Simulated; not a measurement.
The numbers below are computed, except where a source is named.
Es III, 97 electrons, occupied as [Rn] 5f10 6d1 (not the ground configuration). Level of theory: scalar-relativistic Kohn-Sham, PBEsol, spin-unpolarised, spherical densities, finite nucleus; Fermi nuclear charge, rms radius 5.85 fm (estimated from 0.836 A^(1/3) + 0.57 fm) (a radial shooting solver on a logarithmic mesh with Libxc functionals).

Unscreened Slater integrals over Kohn-Sham orbitals (eV).

F0(6d,6d): 9.7631
F2(6d,6d): 5.1436
F4(6d,6d): 3.4006
F0(6d,5f): 12.211
F2(6d,5f): 3.7122
F4(6d,5f): 1.9090
G1(6d,5f): 1.9721
G3(6d,5f): 1.4907
G5(6d,5f): 1.1254
F0(6d,6p): 11.558
F2(6d,6p): 5.3230
G1(6d,6p): 5.6981
G3(6d,6p): 3.5565
F0(6d,6s): 12.057
G2(6d,6s): 2.5924
F0(5f,5f): 22.554
F2(5f,5f): 11.134
F4(5f,5f): 7.2543
F6(5f,5f): 5.3219
F0(5f,6p): 17.540
F2(5f,6p): 7.6036
G2(5f,6p): 4.8711
G4(5f,6p): 3.6023
F0(5f,6s): 20.478
G3(5f,6s): 6.2904
F0(6p,6p): 15.413
F2(6p,6p): 8.4193
F0(6p,6s): 16.956
G1(6p,6s): 10.337
F0(6s,6s): 19.331

Derived for the open shells (J is the average intra-shell exchange parameter used in DFT+U). 5f: F4/F2 = 0.652, F6/F2 = 0.478, J = (286 F2 + 195 F4 + 250 F6)/6435 = 0.9214 eV. 6d: Racah B = F2/49 - 5 F4/441 = 0.06642 eV, C = 35 F4/441 = 0.2699 eV, C/B = 4.06, F4/F2 = 0.661, J = (F2 + F4)/14 = 0.6103 eV.

Time and hardware: the calculation behind this took 0.18 s of wall time on one thread (processor not recorded).
